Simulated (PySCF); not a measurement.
PySCF input file for Si(CCH)(Cl)2(H) (C2H2Cl2Si), SMILES C([SiH](Cl)Cl)#C, PBE/def2-TZVP. Geometry: B3LYP-D3(BJ)/def2-SVP.

```python
import numpy as np
from pyscf import gto, scf, dft, lo
from pyscf.data import radii
from pyscf.prop.polarizability import rks as pol

mol = gto.M(
    atom='''
    Si   -0.01071187   -0.53863564    0.00000000
    Cl   -0.92811486    0.22258995    1.68501908
    Cl   -0.92811486    0.22258995   -1.68501909
    C     1.73851155   -0.04007223    0.00000000
    C     2.91314230    0.27685803    0.00000000
    H    -0.15472089   -2.00764288   -0.00000000
    H     3.95066915    0.55976871    0.00000001
    ''',
    basis='def2-TZVP',
    charge=0,
    spin=0,
    symmetry=True,
    max_memory=1600,
    verbose=4,
)
mf = dft.RKS(mol, xc='pbe').density_fit(auxbasis='def2-universal-jkfit')
mf.grids.level = 3
mf.conv_tol = 1e-10
mf.max_cycle = 100
mf.kernel()
mf.analyze()

# [left out here: the lines that compute and print the populations, bond orders and multipoles]
```

Log of the run:

```
PySCF version 2.14.0

[INPUT] verbose = 4
[INPUT] num. atoms = 7
[INPUT] num. electrons = 62
[INPUT] charge = 0
[INPUT] spin (= nelec alpha-beta = 2S) = 0
[INPUT] symmetry True subgroup None
[INPUT] Mole.unit = angstrom
[INPUT] Symbol           X                Y                Z      unit          X                Y                Z       unit  Magmom
[INPUT]  1 Si    -0.010711870000  -0.538635640000   0.000000000000 AA   -0.020242500582  -1.017873840530   0.000000000000 Bohr   0.0
[INPUT]  2 Cl    -0.928114860000   0.222589950000   1.685019080000 AA   -1.753882897539   0.420634043581   3.184224575867 Bohr   0.0
[INPUT]  3 Cl    -0.928114860000   0.222589950000  -1.685019090000 AA   -1.753882897539   0.420634043581  -3.184224594764 Bohr   0.0
[INPUT]  4 C      1.738511550000  -0.040072230000   0.000000000000 AA    3.285310693893  -0.075725539901   0.000000000000 Bohr   0.0
[INPUT]  5 C      2.913142300000   0.276858030000   0.000000000000 AA    5.505041108886   0.523185852087   0.000000000000 Bohr   0.0
[INPUT]  6 H     -0.154720890000  -2.007642880000   0.000000000000 AA   -0.292380107849  -3.793895199133   0.000000000000 Bohr   0.0
[INPUT]  7 H      3.950669150000   0.559768710000   0.000000010000 AA    7.465682702268   1.057809555001   0.000000018897 Bohr   0.0

nuclear repulsion = 304.937349861846
point group symmetry = Cs
symmetry origin: [-1.82876704e-09 -9.14383601e-10 -4.87671253e-09]
symmetry axis x: [ 1.00000000e+00 -1.46706755e-09  1.13136311e-08]
symmetry axis y: [1.46706754e-09 1.00000000e+00 3.75018938e-10]
symmetry axis z: [-1.13136311e-08 -3.75018964e-10  1.00000000e+00]
num. orbitals of irrep A' = 114
num. orbitals of irrep A" = 71
number of shells = 69
number of NR pGTOs = 297
number of NR cGTOs = 185
basis = def2-TZVP
ecp = {}


******** <class 'pyscf.df.df_jk.DFSymAdaptedRKS'> ********
method = DFSymAdaptedRKS
initial guess = minao
damping factor = 0
level_shift factor = 0
DIIS = <class 'pyscf.scf.diis.CDIIS'>
diis_start_cycle = 1
diis_space = 8
diis_damp = 0
SCF conv_tol = 1e-10
SCF conv_tol_grad = None
SCF max_cycles = 100
direct_scf = False
XC library pyscf.dft.libxc version 7.1.2
    S. Lehtola, C. Steigemann, M. J. T. Oliveira, and M. A. L. Marques,  SoftwareX 7, 1–5 (2018)
XC functionals = pbe
    J. P. Perdew, K. Burke, and M. Ernzerhof,  Phys. Rev. Lett. 77, 3865 (1996)
    J. P. Perdew, K. Burke, and M. Ernzerhof,  Phys. Rev. Lett. 78, 1396 (1997)
    J. P. Perdew, K. Burke, and M. Ernzerhof,  Phys. Rev. Lett. 77, 3865 (1996)
    J. P. Perdew, K. Burke, and M. Ernzerhof,  Phys. Rev. Lett. 78, 1396 (1997)
radial grids:
    Treutler-Ahlrichs [JCP 102, 346 (1995); DOI:10.1063/1.469408] (M4) radial grids

becke partition: Becke, JCP 88, 2547 (1988); DOI:10.1063/1.454033
pruning grids: <function nwchem_prune>
grids dens level: 3
symmetrized grids: True
atomic radii adjust function: <function treutler_atomic_radii_adjust>
small_rho_cutoff = 0
Freeze 0 electrons in irreps []
    62 free electrons in irreps A' A"
Set gradient conv threshold to 1e-05
Initial guess from minao.
tot grids = 104792
init E= -1287.15196676447
HOMO (A') = -0.333536887779203  LUMO (A") = -0.102797890529896  gap/eV = 6.27873
cycle= 1 E= -1286.72295382183  delta_E= 0.429  |g|= 0.522  |ddm|= 2.96
HOMO (A") = -0.20504595864865  LUMO (A") = -0.0451880485541238  gap/eV = 4.34996
cycle= 2 E= -1286.64615032995  delta_E= 0.0768  |g|= 0.743  |ddm|=  1.2
HOMO (A") = -0.275829300031521  LUMO (A") = -0.0686210432834109  gap/eV = 5.63842
cycle= 3 E= -1286.78503837278  delta_E= -0.139  |g|= 0.138  |ddm|= 0.736
HOMO (A") = -0.278861917581481  LUMO (A") = -0.0711727140308156  gap/eV = 5.65151
cycle= 4 E= -1286.78571479728  delta_E= -0.000676  |g|= 0.127  |ddm|= 0.158
HOMO (A") = -0.276724622981867  LUMO (A") = -0.0709520821543173  gap/eV = 5.59936
cycle= 5 E= -1286.78960761623  delta_E= -0.00389  |g|= 0.0345  |ddm|= 0.0833
HOMO (A") = -0.275621211761265  LUMO (A") = -0.0695263970626101  gap/eV = 5.60813
cycle= 6 E= -1286.78993374058  delta_E= -0.000326  |g|= 0.0048  |ddm|= 0.0388
HOMO (A") = -0.276210558887296  LUMO (A") = -0.070043204746888  gap/eV = 5.61010
cycle= 7 E= -1286.78993944563  delta_E= -5.71e-06  |g|= 0.00225  |ddm|= 0.00843
HOMO (A") = -0.276036932992514  LUMO (A") = -0.069893549192809  gap/eV = 5.60945
cycle= 8 E= -1286.7899406865  delta_E= -1.24e-06  |g|= 0.000339  |ddm|= 0.00256
HOMO (A") = -0.276033195777626  LUMO (A") = -0.0698961931311608  gap/eV = 5.60927
cycle= 9 E= -1286.78994072261  delta_E= -3.61e-08  |g|= 6.14e-05  |ddm|= 0.000698
HOMO (A") = -0.27603206574231  LUMO (A") = -0.069894306492035  gap/eV = 5.60929
cycle= 10 E= -1286.78994072358  delta_E= -9.73e-10  |g|= 2.17e-05  |ddm|= 0.000113
HOMO (A") = -0.276032522231991  LUMO (A") = -0.0698950831999205  gap/eV = 5.60929
cycle= 11 E= -1286.78994072371  delta_E= -1.28e-10  |g|= 4.06e-06  |ddm|= 3.18e-05
HOMO (A") = -0.276032535844388  LUMO (A") = -0.0698950193484578  gap/eV = 5.60929
[...]
MO #184 (A" #71), energy= 24.5815912870363 occ= 0
MO #185 (A' #114), energy= 24.8063768007744 occ= 0
 ** Mulliken pop on meta-lowdin orthogonal AOs  **
 ** Mulliken pop  **
pop of  0 Si 1s           1.99998
pop of  0 Si 2s           1.99958
pop of  0 Si 3s           1.00070
pop of  0 Si 4s           0.00894
pop of  0 Si 5s           0.00034
pop of  0 Si 2px          1.99980
pop of  0 Si 2py          1.99981
pop of  0 Si 2pz          1.99979
pop of  0 Si 3px          0.66824
pop of  0 Si 3py          0.81330
pop of  0 Si 3pz          0.57545
pop of  0 Si 4px          0.01133
pop of  0 Si 4py          0.01341
pop of  0 Si 4pz          0.01585
pop of  0 Si 5px          0.00190
pop of  0 Si 5py          0.00062
pop of  0 Si 5pz          0.00055
pop of  0 Si 6px          0.00016
pop of  0 Si 6py          0.00009
pop of  0 Si 6pz          0.00005
pop of  0 Si 3dxy         0.00848
pop of  0 Si 3dyz         0.01144
pop of  0 Si 3dz^2        0.01343
pop of  0 Si 3dxz         0.01099
pop of  0 Si 3dx2-y2      0.01134
pop of  0 Si 4dxy         0.00088
pop of  0 Si 4dyz         0.00122
pop of  0 Si 4dz^2        0.00335
pop of  0 Si 4dxz         0.00310
pop of  0 Si 4dx2-y2      0.00334
pop of  0 Si 4f-3         0.00100
pop of  0 Si 4f-2         0.00019
pop of  0 Si 4f-1         0.00099
pop of  0 Si 4f+0         0.00108
pop of  0 Si 4f+1         0.00144
pop of  0 Si 4f+2         0.00073
pop of  0 Si 4f+3         0.00052
pop of  1 Cl 1s           1.99999
pop of  1 Cl 2s           1.99963
pop of  1 Cl 3s           1.86582
pop of  1 Cl 4s           0.00160
pop of  1 Cl 5s           0.00021
pop of  1 Cl 2px          1.99989
pop of  1 Cl 2py          1.99989
pop of  1 Cl 2pz          1.99988
pop of  1 Cl 3px          1.83835
pop of  1 Cl 3py          1.86979
pop of  1 Cl 3pz          1.65107
pop of  1 Cl 4px          0.00145
pop of  1 Cl 4py          0.00184
pop of  1 Cl 4pz          0.00210
pop of  1 Cl 5px          0.00022
pop of  1 Cl 5py          0.00021
pop of  1 Cl 5pz          0.00041
pop of  1 Cl 6px          0.00010
pop of  1 Cl 6py          0.00013
pop of  1 Cl 6pz          0.00011
pop of  1 Cl 3dxy         0.00193
pop of  1 Cl 3dyz         0.00489
pop of  1 Cl 3dz^2        0.00567
pop of  1 Cl 3dxz         0.00612
pop of  1 Cl 3dx2-y2      0.00149
pop of  1 Cl 4dxy         0.00018
pop of  1 Cl 4dyz         0.00040
pop of  1 Cl 4dz^2        0.00043
pop of  1 Cl 4dxz         0.00039
pop of  1 Cl 4dx2-y2      0.00016
pop of  1 Cl 4f-3         0.00006
pop of  1 Cl 4f-2         0.00036
pop of  1 Cl 4f-1         0.00038
pop of  1 Cl 4f+0         0.00029
pop of  1 Cl 4f+1         0.00049
pop of  1 Cl 4f+2         0.00021
pop of  1 Cl 4f+3         0.00005
pop of  2 Cl 1s           1.99999
pop of  2 Cl 2s           1.99963
pop of  2 Cl 3s           1.86582
pop of  2 Cl 4s           0.00160
pop of  2 Cl 5s           0.00021
pop of  2 Cl 2px          1.99989
pop of  2 Cl 2py          1.99989
pop of  2 Cl 2pz          1.99988
pop of  2 Cl 3px          1.83835
pop of  2 Cl 3py          1.86979
pop of  2 Cl 3pz          1.65107
pop of  2 Cl 4px          0.00145
pop of  2 Cl 4py          0.00184
pop of  2 Cl 4pz          0.00210
pop of  2 Cl 5px          0.00022
pop of  2 Cl 5py          0.00021
pop of  2 Cl 5pz          0.00041
pop of  2 Cl 6px          0.00010
pop of  2 Cl 6py          0.00013
pop of  2 Cl 6pz          0.00011
pop of  2 Cl 3dxy         0.00193
pop of  2 Cl 3dyz         0.00489
pop of  2 Cl 3dz^2        0.00567
pop of  2 Cl 3dxz         0.00612
pop of  2 Cl 3dx2-y2      0.00149
pop of  2 Cl 4dxy         0.00018
pop of  2 Cl 4dyz         0.00040
pop of  2 Cl 4dz^2        0.00043
pop of  2 Cl 4dxz         0.00039
pop of  2 Cl 4dx2-y2      0.00016
pop of  2 Cl 4f-3         0.00006
pop of  2 Cl 4f-2         0.00036
pop of  2 Cl 4f-1         0.00038
pop of  2 Cl 4f+0         0.00029
pop of  2 Cl 4f+1         0.00049
pop of  2 Cl 4f+2         0.00021
pop of  2 Cl 4f+3         0.00005
pop of  3 C 1s            1.99985
pop of  3 C 2s            1.07490
pop of  3 C 3s            0.00589
pop of  3 C 4s            0.00133
pop of  3 C 5s            0.00023
pop of  3 C 2px           1.17409
pop of  3 C 2py           1.01641
pop of  3 C 2pz           1.00217
pop of  3 C 3px           0.00394
pop of  3 C 3py           0.00189
pop of  3 C 3pz           0.00166
pop of  3 C 4px           0.00256
pop of  3 C 4py           0.00066
pop of  3 C 4pz           0.00043
pop of  3 C 3dxy          0.00114
pop of  3 C 3dyz          0.00007
pop of  3 C 3dz^2         0.00136
pop of  3 C 3dxz          0.00064
pop of  3 C 3dx2-y2       0.00272
pop of  3 C 4dxy          0.00065
pop of  3 C 4dyz          0.00011
pop of  3 C 4dz^2         0.00014
pop of  3 C 4dxz          0.00077
pop of  3 C 4dx2-y2       0.00041
pop of  3 C 4f-3          0.00134
pop of  3 C 4f-2          0.00012
pop of  3 C 4f-1          0.00012
pop of  3 C 4f+0          0.00028
pop of  3 C 4f+1          0.00113
pop of  3 C 4f+2          0.00036
pop of  3 C 4f+3          0.00127
pop of  4 C 1s            1.99985
pop of  4 C 2s            1.02646
pop of  4 C 3s            0.00622
pop of  4 C 4s            0.00048
pop of  4 C 5s            0.00013
pop of  4 C 2px           1.13689
pop of  4 C 2py           0.96918
pop of  4 C 2pz           0.95660
pop of  4 C 3px           0.00563
pop of  4 C 3py           0.00059
pop of  4 C 3pz           0.00013
pop of  4 C 4px           0.00149
pop of  4 C 4py           0.00062
pop of  4 C 4pz           0.00053
pop of  4 C 3dxy          0.00073
pop of  4 C 3dyz          0.00002
pop of  4 C 3dz^2         0.00082
pop of  4 C 3dxz          0.00014
pop of  4 C 3dx2-y2       0.00186
pop of  4 C 4dxy          0.00023
pop of  4 C 4dyz          0.00002
pop of  4 C 4dz^2         0.00003
pop of  4 C 4dxz          0.00027
pop of  4 C 4dx2-y2       0.00015
pop of  4 C 4f-3          0.00119
pop of  4 C 4f-2          0.00005
pop of  4 C 4f-1          0.00010
pop of  4 C 4f+0          0.00011
pop of  4 C 4f+1          0.00118
pop of  4 C 4f+2          0.00013
pop of  4 C 4f+3          0.00115
pop of  5 H 1s            1.06364
pop of  5 H 2s            0.00527
pop of  5 H 3s            0.00125
pop of  5 H 2px           0.00029
pop of  5 H 2py           0.00432
pop of  5 H 2pz           0.00029
pop of  6 H 1s            0.80457
pop of  6 H 2s            0.00729
pop of  6 H 3s            0.00422
pop of  6 H 2px           0.00102
pop of  6 H 2py           0.00022
pop of  6 H 2pz           0.00016
 [note: PySCF takes these on meta-Lowdin orbitals]
 ** Mulliken atomic charges  **
charge of    0Si =      0.81659
charge of    1Cl =     -0.25621
charge of    2Cl =     -0.25621
charge of    3C =     -0.29865
charge of    4C =     -0.11297
charge of    5H =     -0.07506
charge of    6H =      0.18251
Dipole moment(X, Y, Z, Debye):  1.75508, -0.42578, -0.00000
Mulliken charges [ 0.4788 -0.1884 -0.1884 -0.1335 -0.1474 -0.0013  0.1803] spin [0. 0. 0. 0. 0. 0. 0.]
lowdin charges [-0.3598  0.2588  0.2588 -0.2165 -0.0559 -0.018   0.1325] spin [0. 0. 0. 0. 0. 0. 0.]
meta_lowdin charges [ 0.8166 -0.2562 -0.2562 -0.2987 -0.113  -0.0751  0.1825] spin [0. 0. 0. 0. 0. 0. 0.]
IAO charges [ 0.9516 -0.281  -0.281  -0.3499 -0.145  -0.1064  0.2117] spin [0. 0. 0. 0. 0. 0. 0.]
bond order Si1-Cl2: Mayer 1.204, Wiberg (Lowdin) 1.845
bond order Si1-Cl3: Mayer 1.204, Wiberg (Lowdin) 1.845
bond order Si1-C4: Mayer 1.030, Wiberg (Lowdin) 1.204
bond order Si1-C5: Mayer 0.172, Wiberg (Lowdin) 0.330
bond order C4-C5: Mayer 2.674, Wiberg (Lowdin) 2.972
bond order Si1-H6: Mayer 0.914, Wiberg (Lowdin) 0.903
bond order C4-H7: Mayer -0.007, Wiberg (Lowdin) 0.121
bond order C5-H7: Mayer 0.976, Wiberg (Lowdin) 0.916
dipole / D [ 1.7551 -0.4258 -0.    ] traceless quadrupole (Buckingham) / D A [[ 8.4834  2.677   0.    ]
 [ 2.677  -2.3845  0.    ]
 [ 0.      0.     -6.0989]]
ESP charges [-0.0507 -0.0382 -0.0382  0.1298 -0.404   0.0818  0.3197]
Isotropic polarizability 69.6925923886
Polarizability anisotropy 29.2623716261
 [note: both in bohr^3; this anisotropy is taken from the diagonal elements only (87.30, 53.61, 68.17) and leaves out the xy element (3.45), so the rotation-invariant anisotropy is slightly larger]
```

The run converged.
